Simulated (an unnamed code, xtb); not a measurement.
One start relaxed at several levels (xtb for GFN2-xTB, else the unnamed code in def2-SVP; the unnamed code runs restricted): Ga2(mu-F)2Cl4 (intended: bonds 4 Cl–Ga, 4 F–Ga), every atom displaced at random, sigma 0.10 A.

```xyz
8

Ga    -0.1655     1.1025    -1.2191
Ga     0.1428    -1.1827     1.0586
F     -1.1737     0.2728     0.2469
Cl     0.5630     2.9548    -0.2545
Cl    -0.7955     0.5537    -2.7807
F      1.0957    -0.2533    -0.2772
Cl     0.7538    -0.5325     2.9226
Cl    -0.4205    -2.9153     0.3033
```
Charge 0, spin multiplicity 1.

PBE started from a stationary point reached with GFN2-xTB; PBE0 started from a stationary point reached with GFN2-xTB. Bonds are judged by distance (1.2 times the sum of covalent radii, 1.32 for bridging hydrogen, 1.5 where pieces are held stiffly; atoms across a flat four-ring of two O, N, S or halogen bridges, and doubly bridged s-block atoms, are not joined).

```
level     first stationary point  lowering from it (kcal/mol)  final structure  point group  Cl–Ga bonds (Å)  F–Ga bonds (Å)  lowest mode (cm⁻¹)  rough cost (core-s, shared machine)
--------  ----------------------  ---------------------------  ---------------  -----------  ---------------  --------------  ------------------  -----------------------------------
GFN2-xTB                 minimum                          0.0       same bonds          D2h            2.064           2.039                  23                                    -
PBE                      minimum                          0.0       same bonds          D2h            2.133           1.946                  29        90 (from a pre-relaxed start)
PBE0                     minimum                          0.0       same bonds          D2h       (withheld)      (withheld)                  31       200 (from a pre-relaxed start)
```

Question: Estimate the withheld PBE0 entries.

Answer: 
- PBE0, Cl–Ga bonds (Å): 2.115
- PBE0, F–Ga bonds (Å): 1.921
